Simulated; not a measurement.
Wavefunction ladder for CH6BClOSi (`C[SiH2]B(O)Cl`)

```tsv
atom	x (Å)	y (Å)	z (Å)
C1	0.937	1.279	0.742
Si2	0.630	-0.370	-0.091
B3	-1.292	-0.555	-0.715
O4	-2.066	-1.649	-0.575
Cl5	-2.049	0.821	-1.528
H6	1.987	1.386	1.025
H7	0.327	1.381	1.642
H8	0.678	2.095	0.063
H9	0.954	-1.498	0.837
H10	1.516	-0.522	-1.281
H11	-1.622	-2.369	-0.119
```

Total charge 0; spin multiplicity 1. All single points use the PBE0-D4/def2-TZVP geometry. It is one conformer, not always the lowest. Frozen core, restricted reference. CBS rows extrapolate triple and quadruple zeta; past MP2 they add the triple-zeta difference.

| basis | HF (Eh) | MP2 corr. |
| --- | --- | --- |
| def2-TZVPP | -889.52187 | -0.82899 |
| def2-QZVPP | -889.55005 | -0.89478 |

(1) Estimate the CCSD correlation energy and the (T) correction in each basis where they were run (hartree).

## Answers

(1) 
```csv
basis,CCSD corr.,(T)
def2-TZVPP,-0.88333,-0.03510
CBS(def2),-0.99786,as TZ
```

Wall times of runs on this molecule (11 atoms): PBE0-D4/def2-TZVPP single point, 2.5 s; MP2/def2-QZVPP single point, 16 s; PBE0-D4/def2-TZVP relaxation, 26 s. They ran on 4 threads of Arm Neoverse V2. The hosts were shared, and the program was a development build.
